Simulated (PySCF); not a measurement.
# Broadened absorption spectrum of C7H11OP

C7H11OP.
SMILES: `COc1cc(C)[pH]c1C`

Computed with TDDFT CAM-B3LYP/def2-SVPD, vertical, gas phase, core orbitals frozen in the response in PySCF 2.14.0, density-fitted response routines. The structure is a single PBE0-D3(BJ)/def2-SVP conformer in the gas phase; no vibrational or solvent corrections. Torsions of this conformer, `[CH3:1][O:2][c:3]1[cH:4][c:5]([CH3:6])[pH:7][c:8]1[CH3:9]`: C1–O2–C3–C4 3°.

Broadening: Gaussians 0.25 eV wide at half height, area fixed by f = 4.319×10⁻⁹ ∫ε dν̃. The width is an assumption, not a result. The curve ends short of the highest state used, and states not computed would add to its high-energy end.

| E (eV) | ε (L mol⁻¹ cm⁻¹) |
| --- | --- |
| 3.79 | 16 |
| 3.84 | 78 |
| 3.88 | 233 |
| 3.92 | 606 |
| 3.96 | 1366 |
| 4.01 | 3091 |
| 4.05 | 5064 |
| 4.09 | 7198 |
| 4.13 | 8878 |
| 4.18 | 9451 |
| 4.22 | 8469 |
| 4.26 | 6585 |
| 4.30 | 4443 |
| 4.34 | 2601 |
| 4.39 | 1091 |
| 4.43 | 464 |
| 4.47 | 171 |
| 4.51 | 55 |
| 4.56 | 11 |
| 4.60 | 3 |
| 4.64 | 1 |
| 4.68 | 0 |
| 4.73 | 0 |
| 4.77 | 2 |
| 4.81 | 8 |
| 4.85 | 30 |
| 4.90 | 139 |
| 4.94 | 400 |
| 4.98 | 999 |
| 5.02 | 2167 |
| 5.07 | 4671 |
| 5.11 | 7367 |
| 5.15 | 10094 |
| 5.19 | 12028 |
| 5.23 | 12491 |
| 5.28 | 10866 |
| 5.32 | 8461 |
| 5.36 | 5933 |
| 5.40 | 3865 |
| 5.45 | 2194 |
| 5.49 | 1448 |
| 5.53 | 1010 |
| 5.57 | 723 |
| 5.62 | 459 |
| 5.66 | 295 |
| 5.70 | 171 |
| 5.74 | 89 |
| 5.79 | 37 |
| 5.83 | 28 |
| 5.87 | 45 |
| 5.91 | 93 |
| 5.96 | 209 |
| 6.00 | 344 |
| 6.04 | 491 |
| 6.08 | 609 |
| 6.12 | 659 |

(1) Where are the band maxima, and which computed states make them?

(2) On this curve, what absorbance would a 10⁻³ mol/L sample give at 254 nm over a 1 cm path?

(3) Coming from long wavelengths, where does ε first pass 100 L mol⁻¹ cm⁻¹?

## Answers

(1) 297 nm (4.17 eV), ε about 9500, made up of S1 (100%); 237 nm (5.22 eV), ε about 13000, made up of S2 (98%) (ε in L mol⁻¹ cm⁻¹; maxima over ε = 5, shares over 10%). At its high-energy end, 6.12 eV, the curve is still rising (ε about 660, from S5). The states used: S1 4.17 eV (f 0.088); S2 5.22 eV (f 0.114); S3 5.40 eV (f 0.0079); S4 5.54 eV (f 0.0042); S5 6.12 eV (f 0.0060); S6 6.41 eV (f 0.0012); S7 6.51 eV (f 0.0062); S8 6.54 eV (f 0.033); S9 6.58 eV (f 0.053); S10 6.72 eV (f 0.033).

(2) 254 nm is 4.881 eV, where ε is about 81 L mol⁻¹ cm⁻¹, so A = ε c l ≈ 0.081 (Beer–Lambert, with the gas-phase spectrum and the assumed width).

(3) At about 322 nm (3.85 eV), 0.32 eV below S1.

All these states lie below the vertical ionisation energy of 7.45 eV (ΔSCF).

Cost: the TDDFT CAM-B3LYP/def2-SVPD run behind this (20 atoms in its input) took 3.5 min of wall time on one thread of Arm Neoverse V1, with a peak memory of 1.3 GiB. The host was shared with other jobs, which can slow a run.
